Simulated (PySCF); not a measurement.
Isomers of C2H10O2SSi2. Method used: TDDFT CAM-B3LYP/def2-SVPD, vertical, gas phase, core orbitals frozen in the response in PySCF 2.14.0, density-fitted response routines. Geometries: GFN2-xTB; one conformer of each isolated species. Triplets are in the Tamm–Dancoff approximation.

A. `COCS[SiH2]O[SiH3]`
B. `CO[SiH](OC)S[SiH3]`
C. `CCO[SiH2]S[SiH2]O`
D. `CS[SiH2]OCO[SiH3]`

Lowest singlet levels (six at most, fewer where fewer were computed) with oscillator strengths:

1. 197 nm (f 0.020); 185 nm (f 0.010); 180 nm (f 0.005); 171 nm (f 0.031); 168 nm (f 0.039); 162 nm (f 0.001); T1 5.95 eV
2. 215 nm (f 0.002); 194 nm (f 0.015); 185 nm (f 0.038); 173 nm (f 0.032); 171 nm (f 0.004); 168 nm (f 0.009); T1 5.32 eV
3. 197 nm (f 0.014); 186 nm (f 0.048); 182 nm (f 0.032); 177 nm (f 0.014); 168 nm (f 0.002); 167 nm (f 0.009); T1 6.05 eV
4. 232 nm (f 0.003); 193 nm (f 0.025); 183 nm (f 0.007); 177 nm (f 0.003); 176 nm (f 0.006); 171 nm (f 0.006); T1 5.06 eV

Question: Match each spectrum to its molecule.

Answer: 1 = B, 2 = A, 3 = C, 4 = D.
- A: S1 at 5.76 eV, HOMO→LUMO+2 (40%), HOMO→LUMO (37%); Löwdin shares by element: HOMO sulfur 70%, carbon 10% or more, silicon 8% or more; LUMO silicon 33%, sulfur 12%, oxygen 7% or more (atoms not listed hold the other 48%); HOMO -8.24 and LUMO 0.72 eV.
- B: S1 at 6.30 eV, HOMO→LUMO (89%); Löwdin shares by element: HOMO sulfur 72%, silicon 18%; LUMO silicon 27% or more, sulfur 25%, hydrogen 15% or more (atoms not listed hold the other 32%); HOMO -8.68 and LUMO 0.83 eV.
- C: S1 at 6.28 eV, HOMO→LUMO (48%), HOMO→LUMO+1 (30%), HOMO→LUMO+2 (11%); Löwdin shares by element: HOMO sulfur 70%, silicon 17%, hydrogen 4% or more; LUMO silicon 26% or more, oxygen 19% or more, sulfur 18%, hydrogen 11% or more (atoms not listed hold the other 25%); HOMO -8.70 and LUMO 0.73 eV.
- D: S1 at 5.35 eV, HOMO→LUMO (84%); Löwdin shares by element: HOMO sulfur 71%, carbon 10% or more, silicon 10% or more; LUMO sulfur 26%, silicon 20% or more, carbon 8% or more, hydrogen 7% or more (atoms not listed hold the other 39%); HOMO -8.25 and LUMO 0.53 eV.
B and C have S1 within 0.03 eV of each other; their strongest listed levels stand at 7.40 eV (f 0.039) and 6.68 eV (f 0.048).

Run times: 4 timed runs behind this (TDDFT CAM-B3LYP/def2-SVPD; inputs of 17 atoms) took 2.4 to 2.7 min of wall time each, on one thread of Intel Xeon at 2.5 GHz. The hosts were shared with other jobs, which can slow a run.
